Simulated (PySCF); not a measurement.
Compound: Pt(CS)3(CO), C4OPtS3 (singlet state).
SMILES: `[O+]#[C-]->[Pt](<-[C-]#[S+])(<-[C-]#[S+])<-[C-]#[S+]`

The closed-shell ground state was solved at several levels (PySCF, density fitting, gas phase). Isolated species at its PBE0-D3(BJ)/def2-SVP geometry, gas phase. Atoms past krypton carry effective core potentials; spin–orbit coupling is left out.

```csv
level,basis functions,HOMO (eV),LUMO (eV),gap (eV),dipole (D)
KT2/pcSseg-1 (def2-TZVP on Pt),197,-6.12,-3.20,2.92,0.77
PBE0/pcSseg-1 (def2-TZVP on Pt),197,-6.91,-2.45,4.46,0.76
```

Estimate the row for wB97X-D/def2-SVPD, a basis of 219 functions; the other rows only guide the guess.

HOMO -8.50 eV, LUMO -0.88 eV, gap 7.62 eV, dipole 0.79 D.

Over all these levels, which gives the widest orbital gap and which the narrowest?

wB97X-D/def2-SVPD (range-separated hybrid) has the widest, 7.62 eV, and KT2/pcSseg-1 (def2-TZVP on Pt) (GGA) the narrowest, 2.92 eV. Functional and basis both differ between the two, so the spread mixes both effects.

How far do the dipole and the HOMO energy spread over the levels?

The dipole runs from 0.76 to 0.79 D (mean 0.77 D) and the HOMO from -8.50 to -6.12 eV.

Wall times with 9 atoms in the input: KT2/pcSseg-1 Pt:def2-TZVP NMR shielding, 2.3 min; PBE0/pcSseg-1 Pt:def2-TZVP NMR shielding, 2.6 min; TDDFT wB97X-D/def2-SVPD, 18 min. They ran on one thread of Intel Xeon at 2.5 GHz. This isn't a like-for-like benchmark. The hosts were shared with other jobs, which can slow a run.
